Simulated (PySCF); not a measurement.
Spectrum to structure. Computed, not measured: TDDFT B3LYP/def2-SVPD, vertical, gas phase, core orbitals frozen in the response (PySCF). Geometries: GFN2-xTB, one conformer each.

```tsv
state	ν̃ (cm⁻¹)	f	main configurations (H = HOMO, L = LUMO)
S1	32030	0.0001	H-1→L (97%)
S2	39280	0.056	H→L (93%)
S3	48570	0.063	H-2→L (72%), H→L+1 (22%)
S4	48680	0.0004	H-1→L+1 (97%)
S5	51590	0.0029	H→L+2 (96%)
S6	52120	0.385	H→L+1 (69%), H-2→L (20%)
S7	54040	0.019	H-1→L+2 (92%)
S8	56940	0.0019	H→L+3 (95%)
```

Triplets computed (Tamm–Dancoff): 3.49, 3.50, 4.58 eV.

Question: Which structure fits? All have the formula C6H6O2.
A. `C#CCC(=C=O)OC`
B. `C=C(C#CC)OC=O`
C. `CC(=O)c1ccoc1`

Answer: C. Its S1 lies at 3.97 eV; the nearest of the others has S1 at 5.11 eV. S1 is HOMO-1→LUMO (97%). Löwdin shares by element: HOMO carbon 80% or more (atoms not listed hold the other 20%); LUMO carbon 55% or more, oxygen 22% or more (atoms not listed hold the other 24%). At the same level the other candidates give, for their lowest levels:
- `C#CCC(=C=O)OC`: 2.35 eV (f 0.000); 4.95 eV (f 0.001); 5.08 eV (f 0.017); 5.21 eV (f 0.018); 5.81 eV (f 0.010); T1 1.92 eV; HOMO -5.98, LUMO -1.99 eV
- `C=C(C#CC)OC=O`: 5.11 eV (f 0.085); 5.31 eV (f 0.024); 5.54 eV (f 0.012); 5.84 eV (f 0.107); 6.04 eV (f 0.055); T1 3.43 eV; HOMO -6.81, LUMO -1.30 eV

Conformer computed: `[CH3:1][C:2](=[O:3])[c:4]1[cH:5][cH:6][o:7][cH:8]1`: C1–C2–C4–C5 0°.

Timing: 3 timed runs behind this (TDDFT B3LYP/def2-SVPD; inputs of 14 atoms) took 24 to 33 s of wall time each, on one thread (processor not recorded).
